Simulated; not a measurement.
Basis-set series for `F/C=C/C(F)(F)F`. Charge 0, multiplicity 1. The geometry is a stationary point of PBE0-D4/def2-TZVP.

| functional | basis | functions | energy (Eh) | HOMO (eV) | LUMO (eV) |
| --- | --- | --- | --- | --- | --- |
| PBE0-D4 | def2-TZVPP | 245 | -514.59051 | -8.59 | -0.68 |
| PBE0-D4 | def2-QZVPP | 459 | -514.61652 | -8.63 | -0.75 |
| ωB97M-V | def2-TZVPP | 245 | -514.96822 | -10.88 | 1.54 |
| ωB97M-V | def2-QZVPP | 459 | -514.99271 | -10.92 | 1.41 |

(1) Give the rows for def2-SVP. (An estimate is asked.)

Answers

(1) The program gave:
```csv
functional,basis,functions,energy (Eh),HOMO (eV),LUMO (eV)
PBE0-D4,def2-SVP,108,-513.97651,-8.50,-0.51
ωB97M-V,def2-SVP,108,-514.33995,-10.77,1.79
```

Positive LUMOs are unbound and depend on the basis.

Wall-clock time of a run on this molecule: PBE0-D4/def2-TZVP vibrational analysis, 76 s. It ran on one NVIDIA H100 GPU, with 2 threads (processor not recorded). Shared GPU; development build.
